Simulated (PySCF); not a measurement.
CH8F2Si3, SMILES FC[SiH2][Si@@H](F)[SiH3]. Heavy atoms are numbered as in [F:1][CH2:2][SiH2:3][Si@@H:4]([F:5])[SiH3:6]. Hydrogens are named by the atom that carries them.

Geometry optimised at PBE0-D3(BJ)/def2-SVP. The structure was generated by enumeration; whether it is a known compound was not checked. Other conformers were not sampled.

These are M06-2X/def2-TZVP (PySCF) values and carry that method's errors.

ESP charges are fitted to the potential on shells at 1.4 to 2.0 van der Waals radii. Atomic charges (e), one atom of each kind:

| atom | ESP fit | IAO | Mulliken | meta-Löwdin | Löwdin |
|---|---|---|---|---|---|
| F1 | -0.23 | -0.34 | -0.24 | -0.33 | 0.07 |
| C2 (CH2) | -0.02 | -0.23 | -0.18 | -0.14 | -0.46 |
| Si3 (SiH2) | 0.10 | 0.46 | 0.09 | 0.36 | (withheld) |
| Si4 (SiH) | 0.50 | 0.71 | 0.42 | 0.64 | 0.02 |
| F5 | -0.31 | -0.56 | -0.35 | -0.53 | -0.05 |
| Si6 (SiH3) | 0.00 | 0.31 | 0.02 | 0.22 | (withheld) |
| H on C2 | 0.08 | 0.15 | 0.15 | 0.12 | (withheld) |
| H on Si3 | -0.05 | -0.11 | 0.00 | -0.08 | -0.02 |
| H on Si4 | -0.09 | -0.12 | -0.01 | -0.09 | (withheld) |
| H on Si6 | -0.02 | -0.10 | -0.01 | -0.07 | (withheld) |

Some entries are withheld; supply them. (The exact figures need the calculation; the answer reports its results.)


- Si3 (SiH2), Löwdin: 0.20
- Si6 (SiH3), Löwdin: 0.12
- H on C2, Löwdin: 0.12
- H on Si4, Löwdin: -0.03
- H on Si6, Löwdin: -0.03

Computed Mayer and Wiberg (Löwdin basis) orders of the bonds:
| bond | Mayer | Wiberg |
|---|---|---|
| F1–C2 | 0.90 | 1.60 |
| C2–Si3 | 0.92 | 1.14 |
| Si3–Si4 | 0.93 | 1.05 |
| Si4–F5 | 1.00 | 1.65 |
| Si4–Si6 | 0.93 | 1.11 |
